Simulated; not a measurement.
Results of a calculation; reference values are marked as such.
Task: Species: the francium ion Fr55+. Configuration: [Ar] 3d10 4s2 4p2. Level of theory: Dirac Kohn-Sham, BLYP, spin-unpolarised, spherical densities, point nucleus; open shells fill j = l - 1/2 first (a radial shooting solver on a logarithmic mesh with Libxc functionals). Some entries of the table are withheld. Estimate them.

orbital,occ.,eigenvalue (eV),r(max) (bohr),<r> (bohr)
1s1/2,2,-104361.6,(1),0.01479
2s1/2,2,-21598.09,0.05268,0.06133
2p1/2,2,-20913.68,0.03811,(2)
2p3/2,4,-17992.04,0.04640,(3)
3s1/2,2,-7511.466,0.1472,0.1571
3p1/2,2,-7211.166,0.1366,0.1478
3p3/2,4,-6520.774,0.1526,0.1639
3d3/2,4,-6053.073,0.1175,0.1414
3d5/2,6,-5906.928,0.1218,0.1462
4s1/2,2,-3664.915,0.3098,0.3118
4p1/2,2,-3533.414,0.3039,0.3066
4p3/2,0,-3296.394,0.3286,0.3294

Result: 
(1) 1s1/2 r(max) (bohr): 0.008939
(2) 2p1/2 <r> (bohr): 0.05001
(3) 2p3/2 <r> (bohr): 0.05952

Run time: the calculation behind this needed 0.13 s of wall time on one thread (processor not recorded).
